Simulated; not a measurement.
Reaction (substitution at a C–Si bond): `C=C(F)[SiH3]` + H₂S → `C=C(F)S` + SiH₄

Computed with an electronic-structure code on PBE0-D4/def2-TZVP structures; ΔE is electronic, products minus reactants. CBS: MP2 limit from def2 TZ/QZ plus the TZ coupled-cluster correction, frozen cores. This one scheme is used for every species. Functionals use def2-TZVPP. One conformer a species, not always the lowest.

`C=C(F)[SiH3]`:

```xyz
9

C    -0.699   -1.280   -0.598
C     0.335   -0.517   -0.280
F     1.585   -0.948   -0.573
Si    0.277    1.158    0.564
H    -0.568   -2.239   -1.087
H    -1.702   -0.945   -0.369
H    -1.149    1.484    0.815
H     1.028    1.103    1.843
H     0.894    2.184   -0.314
```

H₂S:

Cartesian coordinates in Å:
```
S -0.480 -0.026 -0.391
H -0.179 -0.654 0.756
H 0.659 0.681 -0.365
```

`C=C(F)S`:

```xyz
7

C     0.621   -0.572   -0.442
C    -0.384   -0.222    0.342
F    -1.077   -1.144    1.019
S    -1.044    1.363    0.698
H     1.184    0.166   -0.992
H     0.885   -1.617   -0.536
H    -0.184    2.027   -0.088
```

SiH₄:

Cartesian coordinates in Å:
```
Si 0.000 0.000 0.000
H 1.112 0.774 0.607
H -0.280 0.520 -1.362
H -1.215 0.137 0.842
H 0.383 -1.432 -0.086
```

(1) Is it downhill or uphill in electronic energy at CCSD(T)/CBS, and by how much? (Estimate.)

(2) What do these levels give: r2SCAN-D4, BLYP, PBE0, BHLYP, HF/def2-SVP, MP2/def2-TZVPP? (An estimate is asked.)

Largest T1 diagnostic among the species: 0.013.

## Answers

(1) Computed: Uphill: ΔE = +0.43 eV.

(2) The calculation gave: r2SCAN-D4 0.34, BLYP 0.36, PBE0 0.35, BHLYP 0.41, HF/def2-SVP 0.47, MP2/def2-TZVPP 0.39 eV.

At CCSD(T), def2-SVP lies −0.06 eV from the extrapolated value and def2-TZVPP −0.02 eV. Leaving LDA and LC-ωPBE aside and taking each functional with its dispersion term where it has one, the values, not all of them listed here, spread over 0.10 eV, from revPBE-D4 to BHLYP-D4. LDA lies −0.04 eV from PBE without D4.

Wall times of runs on species here (3 to 9 atoms): CCSD(T)/def2-SVP single point (4 runs), 0.15 to 2.1 s each; PBE-D4/def2-TZVPP single point (4 runs), 0.2 to 2.2 s each; LC-wPBE/def2-TZVPP single point (2 runs), 1.9 to 2.1 s each; BHLYP-D4/def2-TZVPP single point (4 runs), 0.5 to 75 s each; PBE0-D4/def2-TZVP relaxation (4 runs), 0.6 to 22 s each; PBE0-D4/def2-TZVP vibrational analysis (4 runs), 2.9 to 94 s each. They ran on 2 threads of Arm Neoverse V2 (where recorded). Some hosts were shared, so the times are rough. The program was a development build.
